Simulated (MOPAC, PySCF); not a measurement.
[Zn(Cl)(OCH3)], neutral singlet in the gas phase. 

Cartesian coordinates (Å):
```xyz
7

Zn    -0.0175    -0.1210     0.0221
Cl    -0.3897    -0.9324     1.9128
O      0.3011     0.7247    -1.4894
C      0.4072     0.1375    -2.7567
H      1.2389    -0.5929    -2.8360
H      0.6067     0.9307    -3.5007
H     -0.5187    -0.3811    -3.0816
```
Charge 0, multiplicity 1.

All levels are single points at this geometry (r2SCAN-D4/def2-SVP); Pople sets use spherical d functions. Orbital energies aren't observables, and empty levels follow the basis.

B3LYP-D3(BJ)/def2-TZVP in PySCF gives dipole (D) = 1.54.

Problem. Estimate the dipole (D) from each of these levels: PBE-D3(BJ)/def2-TZVP in PySCF; TPSSh-D3(BJ)/def2-TZVP in PySCF; B3LYP/6-31G* (LANL2DZ on Zn) in PySCF; B3LYP/LANL2DZ in PySCF; BP86/6-31G* (LANL2DZ on Zn) in PySCF; M06-2X/6-31G* (LANL2DZ on Zn) in PySCF; SVWN5/6-31G* (LANL2DZ on Zn) in PySCF; HF/3-21G in PySCF; HF/6-31G* (LANL2DZ on Zn) in PySCF; HF/STO-3G in PySCF; AM1 in MOPAC; PM6 in MOPAC.

Solution. 
```csv
level,dipole (D)
PBE-D3(BJ)/def2-TZVP in PySCF,1.52
TPSSh-D3(BJ)/def2-TZVP in PySCF,1.57
B3LYP/6-31G* (LANL2DZ on Zn) in PySCF,2.01
B3LYP/LANL2DZ in PySCF,2.38
BP86/6-31G* (LANL2DZ on Zn) in PySCF,2.04
M06-2X/6-31G* (LANL2DZ on Zn) in PySCF,2.00
SVWN5/6-31G* (LANL2DZ on Zn) in PySCF,2.09
HF/3-21G in PySCF,2.73
HF/6-31G* (LANL2DZ on Zn) in PySCF,2.14
HF/STO-3G in PySCF,2.80
AM1 in MOPAC,2.02
PM6 in MOPAC,1.79
```
